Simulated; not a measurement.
Og VIII, configuration [Rn] 5f14 6d9 7s2 (not the ground configuration). All-electron calculation, scalar-relativistic Kohn-Sham, LDA (Slater exchange, Perdew-Wang correlation), spin-polarised, spherical densities, finite nucleus; open shells are filled with parallel spins first (spin-orbit coupling, left out, can overturn this in heavy ions); Fermi nuclear charge, rms radius 6.14 fm (estimated from 0.836 A^(1/3) + 0.57 fm). Program: a radial shooting solver on a logarithmic mesh with Libxc functionals.

Radial electron density D(r) = 4 pi r^2 rho(r):

| r (bohr) | D(r) (e/bohr) | spin D(r) |
|---|---|---|
| 0.0008988 | 87.20 | -0.0000222 |
| 0.001208 | 110.8 | -0.0000276 |
| 0.001625 | 136.6 | -0.0000335 |
| 0.002202 | 162.7 | -0.0000398 |
| 0.00296 | 183.5 | -0.0000472 |
| 0.00398 | 194.4 | -0.0000584 |
| 0.005351 | 191.2 | -0.0000788 |
| 0.007195 | 175.7 | -0.000105 |
| 0.009751 | 159.0 | -0.0000647 |
| 0.01311 | 162.9 | 0.000408 |
| 0.01763 | 198.3 | 0.00260 |
| 0.0237 | 242.6 | 0.00998 |
| 0.03186 | 247.4 | 0.0288 |
| 0.04318 | 208.7 | 0.0633 |
| 0.05805 | 207.0 | 0.0908 |
| 0.07805 | 250.0 | 0.0624 |
| 0.1049 | 223.8 | -0.00137 |
| 0.1422 | 175.5 | 0.0626 |
| 0.1912 | 199.9 | 0.156 |
| 0.2571 | 148.9 | 0.0158 |
| 0.3456 | 86.24 | 0.147 |
| 0.4647 | 88.18 | 0.300 |
| 0.6298 | 60.03 | -0.0141 |
| 0.8467 | 34.27 | 0.575 |
| 1.138 | 21.29 | 1.17 |
| 1.53 | 9.657 | 0.670 |
| 2.058 | 2.373 | 0.131 |
| 2.789 | 0.2072 | 0.00625 |
| 3.749 | 0.004837 | 0.0000288 |

D(r) has 5 maxima, at r = 0.00435, 0.0283, 0.0839, 0.196, 0.446 bohr, and minima at 0.0109, 0.0507, 0.142, 0.366 bohr, inside which lie 1.75, 10.39, 30.22, 62.75 electrons.

Cost: the calculation behind this needed 0.38 s (wall time) on one thread (processor not recorded).
